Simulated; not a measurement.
Reactions of `[OH][Ge]([OH])([OH])[OH]`.

Isolated molecules relaxed with PBE0-D4/def2-TZVP; ΔE leaves out vibrations. CBS: MP2 limit from def2 TZ/QZ plus the TZ coupled-cluster correction, frozen cores. This one scheme is used for every species, atoms too. DFT in def2-TZVPP. Open shells (•) are unrestricted, without spin–orbit coupling. Spin–orbit coupling would lower the free atoms: a little for O; clearly for Ge. Bonds to Br, Ge are less sure, by a few kJ/mol each and by 10 to 20 or more in all where they break to atoms, as the def2 sets lack core-valence functions. Scalar relativity is left out up to krypton. Each species was taken in one conformer, which may not be the lowest.

```tsv
reaction	HF/CBS(def2) (kJ/mol)	PBE-D4 (kJ/mol)	CCSD/CBS(def2) (kJ/mol)	CCSD(T)/CBS(def2) (kJ/mol)
`[OH][Ge]([OH])([OH])[OH]` + H₂ → `[OH][GeH]([OH])[OH]` + H₂O	24	25	25	28
`[OH][Ge]([OH])([OH])[OH]` + `COCC=N` → `[OH][GeH]([OH])[OH]` + `COCC(=N)O`	48	25	48	46
`[OH][Ge]([OH])([OH])[OH]` + SiH₄ → `[OH][Ge]([OH])([OH])[SiH3]` + H₂O	63	16	34	32
`[OH][Ge]([OH])([OH])[OH]` + `FB([SiH3])Br` → `[OH][Ge]([OH])([OH])[SiH3]` + `OB(F)Br`	-115	-127	-118	-118
`[OH][Ge]([OH])([OH])[OH]` + `FC[SiH2]S` → `[OH][GeH]([OH])[OH]` + `OC(F)[SiH2]S`	111	77	101	98
`[OH][Ge]([OH])([OH])[OH]` → Ge• + 4 H• + 4 O•	2206	3426	3336	3405
`[OH][Ge]([OH])([OH])[OH]` → `[OH][Ge][OH]` + `OO`	512	426	487	482
`[OH][Ge]([OH])([OH])[OH]` → `[OH][Ge]([OH])[OH]`• + `[OH]`•	346	446	475	483
`[OH][Ge]([OH])([OH])[OH]` + CH₄ → `[CH3][Ge]([OH])([OH])[OH]` + H₂O	68	45	47	46
`[OH][Ge]([OH])([OH])[OH]` + `F[CH]1[CH2][Al]1[SiH3]` → `[OH][Ge]([OH])([OH])[SiH3]` + `[OH][Al]1[CH2][CH]1F`	-66	-74	-78	-78
```

Largest T1 diagnostic: 0.015, for `[OH][Ge]([OH])[OH]`•.

Wall-clock times of runs on species here (2 to 13 atoms): PBE-D4/def2-TZVPP single point (20 runs), 0.1 to 6 s each on 2 to 4 threads; CCSD(T)/def2-TZVPP single point (20 runs), 0.1 s to 6.4 min each on 2 to 4 threads, plus one NVIDIA H100 GPU for one of the runs. They ran on various AMD EPYC, Arm Neoverse and Intel Xeon processors (where recorded). Some hosts and some GPUs were shared, and the program was a development build.
